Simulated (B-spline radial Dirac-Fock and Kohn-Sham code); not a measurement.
**How the binding energies of Pu add up**

System: atomic plutonium in the configuration [Rn] 5f6 6d2 (not the ground configuration); nuclear rms radius 5.8948 fm (A = 244).

Model: relaxed Dirac-Fock hole states (ΔSCF) with Breit and QED corrections and a finite nucleus. Program: an atomic code on a B-spline grid. Correlation energy is missing from these numbers. Energies are counted from the vacuum level.

All terms are in eV, carry their sign (relaxation lowers the binding energy) and add up to the binding energy; ⟨r⟩ is the mean radius of the orbital in the initial state.

```
subshell  −ε (Koopmans)  relaxation    Gaunt  retardation  self-energy  vacuum polarisation  binding energy  ⟨r⟩ (bohr)
      1s       122686.6     -110.45  -572.91        55.54      -372.67                95.98        121782.1       0.013
      2s        23293.2      -67.87   -70.40         5.51       -61.82                15.40         23114.0       0.055
   2p1/2        22452.6      -73.82  -118.57        11.14        -6.07                 1.95         22267.2       0.044
   2p3/2        18186.7      -67.35   -74.31        17.91        -5.72                -0.45         18056.8       0.055
      3s         6005.7      -40.42   -14.05         1.11       -14.54                 3.62          5941.5       0.142
   3p1/2         5623.5      -42.07   -23.63         1.81        -1.82                 0.51          5558.3       0.134
   3p3/2         4625.2      -38.48   -14.32         3.64        -1.54                -0.14          4574.4       0.152
   3d3/2         4025.7      -42.27   -10.55         1.04         0.89                -0.16          3974.6       0.131
   3d5/2         3827.0      -41.11    -7.41         1.14         0.39                -0.14          3779.9       0.137
      4s         1594.2      -21.08    -3.26         0.26        -3.91                 0.98          1567.2       0.309
   4p1/2         1419.5      -21.25    -5.58         0.41        -0.42                 0.13          1392.8       0.307
   4p3/2         1153.2      -19.35    -3.04         0.88        -0.36                -0.05          1131.2       0.343
   4d3/2          874.8      -19.66    -1.75         0.14         0.26                -0.05           853.8       0.339
   4d5/2          825.8      -19.11    -1.00         0.17         0.14                -0.04           806.0       0.350
   4f5/2          458.8      -20.02     0.05        -0.10         0.23                -0.03           438.9       0.337
   4f7/2          446.0      -19.72     0.39        -0.09         0.18                -0.03           426.7       0.343
      5s          370.0      -10.69    -0.73         0.05        -0.98                 0.25           357.9       0.644
   5p1/2          298.7      -10.33    -1.20         0.08        -0.09                 0.03           287.2       0.669
   5p3/2          234.4       -9.27    -0.59         0.19        -0.07                -0.01           224.7       0.745
   5d3/2          126.8       -8.32    -0.21         0.01         0.06                -0.01           118.4       0.831
   5d5/2          117.0       -7.98    -0.06         0.02         0.04                -0.01           109.0       0.859
      5f           6.67       -4.65     0.10        -0.02         0.02                 0.00            2.11       1.432
      6s          58.24       -4.07    -0.14         0.01        -0.20                 0.05           53.89       1.450
   6p1/2          35.72       -3.52    -0.19         0.01        -0.02                 0.01           32.00       1.611
   6p3/2          24.86       -2.80    -0.08         0.03        -0.01                 0.00           21.99       1.865
      6d           2.82       -0.49     0.00         0.00         0.00                 0.00            2.33       4.423
```

For the deepest level, K (1s), the Breit terms make up -0.425 % of the binding energy, QED -0.227 % and orbital relaxation -0.091 %.

Spin-orbit splittings: 2p 4210.4 eV, 3p 983.9 eV, 3d 194.7 eV, 4p 261.6 eV, 4d 47.78 eV, 4f 12.24 eV, 5p 62.51 eV, 5d 9.40 eV.

Values without a named source are computed, but for edge energies of neutral atoms, which are taken from tables.
